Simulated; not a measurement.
Two members of one family (Ln(CH2SiH3)3), computed with an electronic-structure code in the gas phase; def2 core potentials for Dy, Ho, no spin–orbit coupling. HOMO and LUMO are taken over both spins. With an open 4f shell the SCF may have ended above the lowest state. The structures are stationary points that may keep the symmetry of their start.

First: Dy(CH2SiH3)3 (sextet, charge 0, PBE-D4/def2-SVP geometry).

```
atom   x (Å)   y (Å)   z (Å)
 Dy1   0.324  -0.166   0.156
  C2  -1.031  -0.988  -1.609
 Si3  -0.236  -2.651  -1.539
  H4  -2.093  -0.995  -1.279
  H5  -0.951  -0.487  -2.596
  H6   0.748  -2.520  -0.317
  H7  -1.054  -3.852  -1.147
  H8   0.699  -2.996  -2.664
  C9  -1.111   0.334   1.922
Si10  -2.689   1.103   1.272
 H11  -1.338  -0.520   2.599
 H12  -0.541   1.095   2.511
 H13  -2.368   1.987   0.080
 H14  -3.639   0.038   0.777
 H15  -3.453   1.977   2.245
 C16   1.652   1.738  -0.372
Si17   3.207   0.887   0.140
 H18   1.628   2.000  -1.452
 H19   1.428   2.643   0.230
 H20   3.898   1.372   1.385
 H21   2.704  -0.540   0.578
 H22   4.218   0.542  -0.921
```

```json
{"level": "PBE-D4/def2-SVP", "HOMO (eV)": "-5.26", "LUMO (eV)": "-4.57", "gap (eV)": "0.69"}
{"level": "PBE-D4/def2-TZVP", "HOMO (eV)": "-5.38", "LUMO (eV)": "-4.70", "gap (eV)": "0.68"}
{"level": "r2SCAN-D4/def2-TZVP", "HOMO (eV)": "-5.67", "LUMO (eV)": "-3.98", "gap (eV)": "1.69"}
{"level": "PBE0-D4/def2-SVP", "HOMO (eV)": "-6.59", "LUMO (eV)": "-1.40", "gap (eV)": "5.18"}
{"level": "PBE0-D4/def2-TZVP", "HOMO (eV)": "-6.63", "LUMO (eV)": "-1.49", "gap (eV)": "5.14"}
```

Metal–donor distances: 3 × C 2.33 to 2.38 Å, 3 × Si 3.06 to 3.45 Å.

Second: Ho(CH2SiH3)3 (quintet, charge 0, PBE-D4/def2-SVP geometry).

| atom | x (Å) | y (Å) | z (Å) |
| --- | --- | --- | --- |
| Ho1 | -0.097 | 0.337 | 0.119 |
| C2 | 1.585 | -1.215 | 0.764 |
| Si3 | 1.687 | -0.482 | 2.452 |
| H4 | 1.158 | -2.242 | 0.761 |
| H5 | 2.545 | -1.211 | 0.209 |
| H6 | 0.574 | 0.632 | 2.411 |
| H7 | 1.259 | -1.296 | 3.643 |
| H8 | 2.918 | 0.320 | 2.776 |
| C9 | -2.104 | -0.813 | -0.248 |
| Si10 | -1.815 | -2.548 | -0.889 |
| H11 | -2.765 | -0.841 | 0.651 |
| H12 | -2.632 | -0.216 | -1.032 |
| H13 | -0.731 | -2.531 | -1.949 |
| H14 | -1.321 | -3.451 | 0.219 |
| H15 | -3.007 | -3.235 | -1.521 |
| C16 | 0.538 | 1.656 | -1.760 |
| Si17 | 0.267 | 3.222 | -0.822 |
| H18 | 1.611 | 1.463 | -1.982 |
| H19 | -0.051 | 1.590 | -2.697 |
| H20 | -0.971 | 3.999 | -1.177 |
| H21 | -0.064 | 2.702 | 0.626 |
| H22 | 1.416 | 4.158 | -0.554 |

Problem. Estimate the same table for the second.

Solution. 
| level | HOMO (eV) | LUMO (eV) | gap (eV) |
| --- | --- | --- | --- |
| PBE-D4/def2-SVP | -5.36 | -4.38 | 0.98 |
| PBE-D4/def2-TZVP | -5.43 | -4.48 | 0.94 |
| r2SCAN-D4/def2-TZVP | -5.70 | -3.20 | 2.50 |
| PBE0-D4/def2-SVP | -6.61 | -1.38 | 5.22 |
| PBE0-D4/def2-TZVP | -6.62 | -1.44 | 5.18 |

Metal–donor distances: 3 × C 2.34 to 2.38 Å, 3 × Si 3.05 to 3.51 Å.

Wall times with 22 atoms in the input: PBE-D4/def2-SVP single point (2 runs), 51 to 61 s each; PBE0-D4/def2-SVP single point (2 runs), 2 to 2.5 min each; PBE-D4/def2-TZVP single point (2 runs), 2.4 to 3.4 min each; r2SCAN-D4/def2-TZVP single point (2 runs), 5.6 to 5.8 min each; PBE0-D4/def2-TZVP single point (2 runs), 6.1 to 20 min each; PBE-D4/def2-SVP relaxation (2 runs), 17 to 23 min each. They ran on 4 threads of Arm Neoverse V2 or Intel Xeon. Launch command of the longest: `dft run in.yaml --threads 4 --pin off --events-out ev --progress --plain --max-ram 6963MiB`. This isn't a like-for-like benchmark. The hosts were shared with other jobs. The program was a development build.
